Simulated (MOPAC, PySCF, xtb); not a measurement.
Internal rotation in C₅H₁₄SSi, SMILES [Si](CSC)(C)(C)C. Scanned: dihedral C1–S2–C3–Si4; all other coordinates were relaxed at GFN2-xTB. Points at φ and −φ are mirror images. Heavy atoms are numbered in the order of the SMILES CSC[Si](C)(C)C, hydrogens after them in the order of the atoms that carry them; the mirror image has the same energies with the sign of each dihedral reversed.

RKS-B3LYP/3-21G = restricted B3LYP/3-21G, density fitting // GFN2-xTB in PySCF; GFN1-xTB // GFN2-xTB (xtb); PM3, restricted, heats of formation // GFN2-xTB (MOPAC).

Energies in mEh, each method relative to its own lowest point.

| φ / ° | RKS-B3LYP/3-21G | GFN1-xTB | PM3 |
|---|---|---|---|
| -160 | 0.4 | 0.1 | 0.3 |
| -140 | 1.5 | 0.4 | 1.1 |
| -120 | 2.1 | 0.5 | 1.5 |
| -100 | 1.7 | 0.3 | 0.9 |
| -80 | 2.9 | 1.3 | 0.9 |
| -60 | 3.8 | 1.9 | 0.9 |
| -40 | 5.0 | 3.0 | 1.4 |
| -20 | 6.7 | 4.0 | 2.4 |
| 0 | 8.1 | 5.3 | 2.9 |
| 20 | 6.7 | 4.0 | 2.4 |
| 40 | 5.0 | 3.0 | 1.4 |
| 60 | 3.8 | 1.9 | 0.9 |
| 80 | 2.9 | 1.3 | 0.9 |
| 100 | 1.7 | 0.3 | 0.9 |
| 120 | 2.1 | 0.5 | 1.5 |
| 140 | 1.5 | 0.4 | 1.1 |
| 160 | 0.4 | 0.1 | 0.3 |
| 180 | 0.0 | 0.0 | 0.0 |
